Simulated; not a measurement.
Reactions of CH₈SeSi₂ (`C[SiH2][SiH2][SeH]`).

Isolated molecules relaxed with PBE0-D4/def2-TZVP; ΔE leaves out vibrations. CBS: MP2 limit from def2 TZ/QZ plus the TZ coupled-cluster correction, frozen cores. This one scheme is used for every species. DFT in def2-TZVPP. def2 core potentials past Kr. For Br, Se, Sn outer-core shells are correlated without core-valence functions, which leaves a few kJ/mol of doubt a bond. Scalar relativity is left out up to krypton. One conformer a species, not always the lowest.

```
                                                                 reaction  B2PLYP (eV)  HF/CBS(def2) (eV)
              `C[SiH2][SiH2][SeH]` + `CCS` → `CCS[SiH2]C` + `[SiH3][SeH]`        -0.57              -0.63
        `C[SiH2][SiH2][SeH]` + `OB(O)O` → `C[SiH2]OB(O)O` + `[SiH3][SeH]`        -1.01              -1.27
                    `C[SiH2][SiH2][SeH]` + HBr → `C[SiH2][SiH2]Br` + H₂Se        -0.33              -0.42
 `C[SiH2][SiH2][SeH]` + `[SH][SnH3]` → `C[S][SnH3]` + `[SiH3][SiH2][SeH]`         0.59               0.58
                `C[SiH2][SiH2][SeH]` + `BN` → `BN[SiH2]C` + `[SiH3][SeH]`        -0.43              -0.63
      `C[SiH2][SiH2][SeH]` + `CC#CC=S` → `S=C[SiH2][SeH]` + `CC#C[SiH2]C`        -0.35              -0.55
                 `C[SiH2][SiH2][SeH]` + HCl → `Cl[SiH2][SeH]` + `C[SiH3]`        -0.97              -1.14
             `C[SiH2][SiH2][SeH]` + H₂Se → `[SeH][SiH2][SeH]` + `C[SiH3]`        -0.67              -0.74
      `C[SiH2][SiH2][SeH]` + `C=C(O)F` → `C=C(F)O[SiH2]C` + `[SiH3][SeH]`        -1.00              -1.21
`C[SiH2][SiH2][SeH]` + `N[SiH](O)O` → `C[SiH2]N[SiH](O)O` + `[SiH3][SeH]`        -0.59              -0.78
```

(1) Give the CCSD(T)/CBS values in the same order. (Best estimate.)

Largest T1 diagnostic: 0.016, for `CC#CC=S`.

Answers

(1) Computed: -0.56, -0.96, -0.30, 0.60, -0.40, -0.42, -0.90, -0.65, -0.93, -0.56 eV.

Wall times of runs on species here (2 to 15 atoms): PBE0-D4/def2-TZVPP single point (25 runs), 0.2 to 13 s each on 2 to 4 threads, plus one NVIDIA H100 GPU for 4 of the runs; PBE0-D4/def2-TZVP vibrational analysis (16 runs), 1.5 s to 3.8 min each on 2 to 4 threads. They ran on various AMD EPYC, Arm Neoverse and Intel Xeon processors (where recorded). Some hosts and some GPUs were shared, so the times are rough. The program was a development build.
